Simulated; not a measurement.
Reactions of `C#C[SiH2]C=O`.

Computed with an electronic-structure code on PBE0-D4/def2-TZVP structures; ΔE is electronic, products minus reactants. CBS: MP2 limit from def2 TZ/QZ plus the TZ coupled-cluster correction, frozen cores. This one scheme is used for every species. Elements past krypton have def2 core potentials. For Br, Ga, Sn outer-core shells are correlated without core-valence functions, which leaves a few kJ/mol of doubt a bond. Scalar relativity is left out up to krypton. Each species was taken in one conformer, which may not be the lowest.

```csv
reaction,CCSD/CBS(def2) (eV),CCSD(T)/CBS(def2) (eV)
`C#C[SiH2]C=O` + `CO[SiH2][AlH2]` → `O=C[SiH2][SiH2][AlH2]` + `C#COC`,1.95,1.90
`C#C[SiH2]C=O` + `[CH3][GaH][SiH3]` → `O=C[SiH2][SiH3]` + `C#[C][GaH][CH3]`,0.04,0.03
`C#C[SiH2]C=O` + `[OH][Al]([OH])[SiH3]` → `C#C[SiH2]O` + `O=[CH][Al]([OH])[SiH3]`,0.49,0.49
`C#C[SiH2]C=O` + `C=N[SiH2]C` → `C#C[SiH2][SiH2]C` + `C=NC=O`,0.16,0.13
`C#C[SiH2]C=O` + `C[CH](C)[AlH][Cl]` → `C#C[SiH2][AlH][Cl]` + `CC(C)C=O`,-0.46,-0.45
`C#C[SiH2]C=O` + `C#CO` → `C#COC=O` + `C#C[SiH3]`,-0.31,-0.32
`C#C[SiH2]C=O` + `FBBr` → `C#C[SiH2]F` + `O=CBBr`,-0.08,-0.06
`C#C[SiH2]C=O` + `O[BH][SnH2][F]` → `O=C[SiH2]BO` + `C#[C][SnH2][F]`,0.28,0.27
```

Largest T1 diagnostic: 0.017, for `O=C[SiH2]BO`.

Wall-clock times of runs on species here (4 to 13 atoms): PBE0-D4/def2-TZVP relaxation (25 runs), 3.5 s to 2.9 min each; PBE0-D4/def2-TZVP vibrational analysis (20 runs), 10 s to 4.5 min each. They ran on 2 to 4 threads of various AMD EPYC, Arm Neoverse and Intel Xeon processors (where recorded). Some hosts were shared, so the times are rough. The program was a development build.
